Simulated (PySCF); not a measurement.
Compound: C₂H₉BGeO₃.
Cartesian coordinates in Å at the PBE0-D3(BJ)/def2-SVP level; atoms count from 1:
```xyz
16
C2H9BGeO3 angstrom
C      2.3208    0.1371    0.6005
O      1.0359    0.6583    0.3867
B     -0.0086   -0.1241   -0.0209
O      0.1968   -1.4495   -0.2486
C     -0.8409   -2.2930   -0.6713
O     -1.2248    0.4582   -0.2013
Ge    -1.4710    2.2155    0.0835
H      2.4457   -0.1805    1.6497
H      2.5223   -0.7304   -0.0471
H      3.0602    0.9240    0.3895
H     -1.3082   -2.7975    0.1913
H     -0.4217   -3.0662   -1.3330
H     -1.6239   -1.7398   -1.2126
H     -2.9574    2.4323   -0.2386
H     -0.5737    3.0163   -0.8725
H     -1.1701    2.5362    1.5554
```

Level: PBE0/pcSseg-1 in PySCF, non-relativistic, on one gas-phase PBE0-D3(BJ)/def2-SVP geometry that isn't relaxed in the solvent. The solvent is an IEF-PCM continuum (Bondi radii, 1.10 Å for H, scaled by 1.2). Only the electrostatic response of the medium enters. Spin–orbit coupling is left out although an atom past zinc is present.

| run | E − E(gas) (kJ/mol) | HOMO (eV) | HOMO–LUMO gap (eV) | dipole (D) |
| --- | --- | --- | --- | --- |
| gas | 0.00 | -8.08 | 8.65 | 0.16 |
| P | -12.69 | -8.17 | 8.73 | 0.16 |
| Q | -9.39 | -8.13 | 8.70 | 0.16 |

**Question.** The runs were made in acetone and chloroform. Which run belongs to which solvent?

**Answer.** P = acetone, Q = chloroform. The dielectric constants are 4.711 (chloroform), 20.49 (acetone), and the energy falls further as ε rises. In this model the ground state sees the solvent through ε alone.

**Question.** How constant is the ratio of the lowering to (ε − 1)/(2ε + 1)?

**Answer.** 
| solvent | (ε − 1)/(2ε + 1) | E − E(gas) (kJ/mol) | ratio (kJ/mol) | polarisation term (kJ/mol) |
| --- | --- | --- | --- | --- |
| chloroform | 0.356 | -9.39 | -26.4 | -10.03 |
| acetone | 0.464 | -12.69 | -27.3 | -13.88 |

The ratio changes by +3.6 % in size from chloroform to acetone. The polarisation term is half the interaction of the solute with the induced surface charges.

Cost: 3 timed runs behind this (PBE0/pcSseg-1 NMR shielding; inputs of 16 atoms) needed 44 to 67 s of wall time each, on one thread of Arm Neoverse N1. The hosts were shared with other jobs.
